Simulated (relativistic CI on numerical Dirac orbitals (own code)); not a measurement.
Forbidden lines of Sg50+

Calculated at this level of theory: Dirac-Coulomb-Breit CI, KLI orbitals optimised for each configuration, model QED, unscaled Slater integrals (own radial code, finite nucleus).

Configurations in the expansion (outside the closed core [Ar] 3d10): 4s2 4p6 4d10 4f10, 4s2 4p6 4d9 4f11, 4s2 4p6 4d8 4f12, 4s2 4p6 4d10 4f9 5s, 4s2 4p5 4d10 4f11, 4s2 4p6 4d10 4f8 5s2, 4s2 4p6 4d10 4f9 5p, 4s2 4p6 4d10 4f8 5s 5p, 4s2 4p6 4d9 4f10 5s, 4s2 4p4 4d10 4f12, 4s 4p6 4d10 4f11, 4s2 4p5 4d9 4f12, 4p6 4d10 4f12, 4s 4p6 4d9 4f12, 4p6 4d10 4f11 5s, 4p6 4d10 4f11 5p, 4p6 4d10 4f10 5s2. Levels of other configurations are missing.

| λ vac (nm) | Lower | Upper | Type | A (s⁻¹) | gf | Branching (%) |
| --- | --- | --- | --- | --- | --- | --- |
| 31.511 | 4s2 4p6 4d10 4f10 3H_6 [4] | 4s2 4p6 4d10 4f10 3H_5 [35] | M1 | 7.00e+04 | 1.15e-05 | 61.0 |
| 31.956 | 4s2 4p6 4d10 4f10 5I_8 [1] | 4s2 4p6 4d10 4f10 3I_7 [19] | M1 | 2.43e+04 | 5.59e-06 | 59.4 |
| 34.435 | 4s2 4p6 4d10 4f10 5I_8 [1] | 4s2 4p6 4d10 4f10 3L_9 [16] | M1 | 2.93e+04 | 9.91e-06 | 98.6 |
| 34.861 | 4s2 4p6 4d10 4f10 3G_5 [2] | 4s2 4p6 4d10 4f10 3G_5 [24] | M1 | 5.62e+04 | 1.13e-05 | 60.3 |
| 34.945 | 4s2 4p6 4d10 4f10 3F_4 [5] | 4s2 4p6 4d10 4f10 1G_4 [33] | M1 | 1.07e+05 | 1.76e-05 | 82.2 |
| 38.947 | 4s2 4p6 4d10 4f10 3H_6 [4] | 4s2 4p6 4d10 4f10 3H_6 [27] | M1 | 1.19e+05 | 3.52e-05 | 97.4 |
| 39.901 | 4s2 4p6 4d10 4f10 5I_8 [1] | 4s2 4p6 4d10 4f10 5I_8 [9] | M1 | 2.24e+05 | 9.10e-05 | 99.9 |
| 41.060 | 4s2 4p6 4d10 4f10 5I_7 [8] | 4s2 4p6 4d10 4f10 5I_6 [36] | M1 | 5.96e+05 | 1.96e-04 | 91.1 |
| 43.404 | 4s2 4p6 4d10 4f10 3F_4 [6] | 4s2 4p6 4d10 4f10 5D_3 [25] | M1 | 1.29e+05 | 2.56e-05 | 62.3 |
| 44.914 | 4s2 4p6 4d10 4f10 3G_5 [2] | 4s2 4p6 4d10 4f10 5G_6 [13] | M1 | 6.65e+04 | 2.61e-05 | 60.8 |
| 44.937 | 4s2 4p6 4d10 4f10 3D_2 [3] | 4s2 4p6 4d10 4f10 5S_2 [17] | M1 | 1.90e+05 | 2.88e-05 | 94.2 |
| 45.421 | 4s2 4p6 4d10 4f10 3D_2 [3] | 4s2 4p6 4d10 4f10 3D_1 [15] | M1 | 2.36e+05 | 2.19e-05 | 97.4 |
| 45.490 | 4s2 4p6 4d10 4f10 3D_2 [3] | 4s2 4p6 4d10 4f10 5F_3 [14] | M1 | 1.20e+05 | 2.61e-05 | 67.4 |
| 45.994 | 4s2 4p6 4d10 4f10 5I_8 [1] | 4s2 4p6 4d10 4f10 5I_7 [8] | M1 | 3.46e+05 | 1.64e-04 | 97.8 |
| 46.130 | 4s2 4p6 4d10 4f10 3G_5 [2] | 4s2 4p6 4d10 4f10 3G_4 [12] | M1 | 2.77e+05 | 7.97e-05 | 91.7 |
| 46.683 | 4s2 4p6 4d10 4f10 3G_5 [2] | 4s2 4p6 4d10 4f10 5F_5 [11] | M1 | 1.36e+05 | 4.87e-05 | 61.0 |
| 48.254 | 4s2 4p6 4d10 4f10 3H_6 [4] | 4s2 4p6 4d10 4f10 5G_5 [18] | M1 | 1.47e+05 | 5.66e-05 | 65.6 |
| 48.377 | 4s2 4p6 4d10 4f10 3F_4 [5] | 4s2 4p6 4d10 4f10 3F_3 [22] | M1 | 1.71e+05 | 4.20e-05 | 67.8 |
| 50.213 | 4s2 4p6 4d10 4f10 3F_4 [6] | 4s2 4p6 4d10 4f10 5D_4 [21] | M1 | 1.27e+05 | 4.31e-05 | 88.9 |
| 58.363 | 4s2 4p6 4d10 4f10 3H_6 [4] | 4s2 4p6 4d10 4f10 5F_5 [11] | M1 | 6.51e+04 | 3.65e-05 | 29.3 |

Terms are leading LS components. Brackets give the number of a level in order of energy, since labels repeat. The list gives strong lines, with weight on those to low levels, among the lowest 400 of 9932 levels, so that lines to higher ones, which can be the strongest, are missing. Levels whose partners in the same complex of configurations lie outside the list can be far off, and so can their lines. Rates are taken at the computed energies, electric ones in the length gauge.

At this charge energies of transitions that change n are usually good to better than 1 %, and those within a shell (Δn = 0) to a few per cent.

LS names give the leading component of a level, which can be under half, so a name can repeat, a term be missing and a line seem to break the LS rules.

The calculation behind this took 19 s of wall time on one thread (processor not recorded).
